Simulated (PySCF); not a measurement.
## One change at a time: excitation energies

The calculation used TDDFT wB97X-D/def2-SVPD, vertical, gas phase, core orbitals frozen in the response (PySCF 2.14.0, density-fitted response routines). Geometries: GFN2-xTB; one conformer of each isolated species. Triplets are in the Tamm–Dancoff approximation.

Parent: `p1c(C(F)(F)F)oc(c1)C`, with lowest singlet excitation energy 5.07 eV, mean static polarisability 86.2 au, HOMO energy -9.06 eV, S1–T1 gap 2.02 eV. Its spectrum: 5.07 eV (f 0.128); 5.78 eV (f 0.016); 5.91 eV (f 0.037); 6.58 eV (f 0.001); 6.85 eV (f 0.330).

Question: Give the shifts from the parent for: CF3 replaced by vinyl (`C=Cc1oc(C)cp1`); CF3 replaced by OCH3 (`COc1oc(C)cp1`); CF3 replaced by CN (`Cc1cpc(C#N)o1`).

Answer: 

```
               change         SMILES  Δ S1 (eV)  Δ α (au)  Δ HOMO (eV)  Δ S1−T1 (eV)
CF3 replaced by vinyl  C=Cc1oc(C)cp1      -1.02     +16.7        +1.38         -0.26
 CF3 replaced by OCH3   COc1oc(C)cp1      +0.05      +4.1        +1.35         -0.20
   CF3 replaced by CN  Cc1cpc(C#N)o1      -0.46      +4.9        +0.10         -0.14
```

S1 falls most with CF3 replaced by vinyl (-1.02 eV), and it rises most with CF3 replaced by OCH3 (+0.05 eV). S1 is simply the lowest singlet of each species and needn't be the same kind of state throughout.

Timing: 4 timed runs behind this (TDDFT wB97X-D/def2-SVPD; inputs of 12 to 15 atoms) took 38 s to 2.7 min of wall time each, on one thread of Arm Neoverse V1 or Intel Xeon Platinum 8488C (where recorded). Some hosts were shared with other jobs.
